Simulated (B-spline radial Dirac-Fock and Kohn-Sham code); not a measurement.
# Conversion-electron coefficients: Fr, 28.6 keV

Z = 87 (francium), transition energy 28.6 keV. Level of theory: a Dirac-Hartree-Slater potential of the neutral atom with a Latter tail (no hole, which puts coefficients of high multipoles low close above an edge), finite nucleus with surface currents; a radial B-spline solver. The K shell is not open to conversion at this energy. Subshells that would emit electrons below 1 keV are left out.

The run's input, task.json:

```json
{"items": [{
  "Z": 87,
  "q": 0,
  "cfg": [[1, 0, 2], [2, 0, 2], [2, 1, 6], [3, 0, 2], [3, 1, 6], [3, 2, 10], [4, 0, 2], [4, 1, 6], [4, 2, 10], [4, 3, 14], [5, 0, 2], [5, 1, 6], [5, 2, 10], [6, 0, 2], [6, 1, 6], [7, 0, 1]],
  "A": 223,
  "rrms": 5.6951,
  "do": "conversion",
  "gamma": [28.6],
  "edges": {"L1": 18639.0, "L2": 17907.0, "L3": 15031.0, "M1": 4652.0, "M2": 4327.0, "M3": 3663.0, "M4": 3136.0, "M5": 3000.0, "N1": 1153.0, "N2": 980.0, "N3": 810.0, "N4": 603.0, "N5": 577.0, "N6": 268.0, "N7": 268.0, "O1": 234.0, "O2": 182.0, "O3": 140.0, "O4": 68.19, "O5": 62.89}
}]}
```

Run with: `python xray2_run.py task.json out`

```tsv
subshell	electron energy (keV)	E1	E3	M1	M2	M5
L1	9.96	0.537	1520	76.6	5840	1.47e+07
L2	10.69	0.772	109000	8.64	301	640000
L3	13.57	0.995	113000	0.623	3190	1.75e+09
M1	23.95	0.137	667	18.1	1630	4.03e+07
M2	24.27	0.144	39300	2.23	107	2.25e+06
M3	24.94	0.196	37200	0.159	912	1.48e+09
M4	25.46	0.0466	4380	0.0199	16.1	2.26e+07
M5	25.60	0.0570	7170	0.0107	0.900	1.02e+09
N1	27.45	0.0374	209	4.85	452	1.64e+07
N2	27.62	0.0360	11100	0.590	30.3	945000
N3	27.79	0.0486	10200	0.0414	243	4.87e+08
N4	28.00	0.0119	1280	0.00550	4.73	8.10e+06
N5	28.02	0.0144	2100	0.00291	0.257	3.33e+08
N6	28.33	0.000533	3.42	9.72e-05	0.00625	726000
N7	28.33	0.000643	2.32	7.81e-05	0.00255	4.75e+06
total		3.07	343000	113	12900	5.38e+09
```

Problem. For a pure M2 transition, what fraction of decays emits a photon?

Solution. 1/(1 + α) = 7.74e-05 with the total α = 12900; the total includes the outer subshells that are not listed.

Values without a named source are computed, but for edge energies of neutral atoms, which are taken from tables.
